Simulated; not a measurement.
PBE exchange is replaced step by step with exact exchange (0 % is PBE, 25 % PBE0; no dispersion term), basis def2-SVP. System: CoCp(PH3)2 (C5H11CoP2). Total charge 0; singlet. Geometry: PBE0-D4/def2-SVP, each spin state at its own.

Geometry of the singlet:

```xyz
19

Co    0.1083   -0.0152   -0.0816
C    -1.3650    1.2951    0.4394
C    -0.5100    1.1235    1.5647
C    -0.4993   -0.2654    1.8546
C    -1.4213   -0.9360    0.9712
C    -1.9632    0.0298    0.1024
H    -1.5883    2.2451   -0.0474
H     0.0450    1.9021    2.0846
H     0.0664   -0.7438    2.6545
H    -1.6523   -2.0003    0.9815
H    -2.6927   -0.1431   -0.6873
P     1.6971   -1.3756   -0.0773
H     1.4905   -2.7270    0.3414
H     2.8718   -1.1881    0.7242
H     2.4115   -1.6903   -1.2728
P     0.6224    0.8792   -1.9000
H     1.5182    0.2504   -2.8173
H     1.2505    2.1665   -1.9738
H    -0.3894    1.1929   -2.8609
```

```
exact exchange (%)  HOMO (eV)  LUMO (eV)  gap (eV)  triplet − singlet (kJ/mol)
                10      -3.78      -1.07      2.70                        38.6
                15      -4.00      -0.76      3.24                        22.1
```

(1) Estimate the row for 40 %.

Results:

(1) 
| exact exchange (%) | HOMO (eV) | LUMO (eV) | gap (eV) | triplet − singlet (kJ/mol) |
| --- | --- | --- | --- | --- |
| 40 | -5.18 | 1.01 | 6.19 | -63.9 |

Time and hardware: 6 timed runs behind this (inputs of 19 atoms) took 7 to 20 s of wall time each (median 10 s), on 4 threads of Arm Neoverse V1. Launch command: `dft run in.yaml --threads 4 --pin off --events-out ev --progress --plain --max-ram 4787MiB`. The hosts were shared, and the program was a development build.
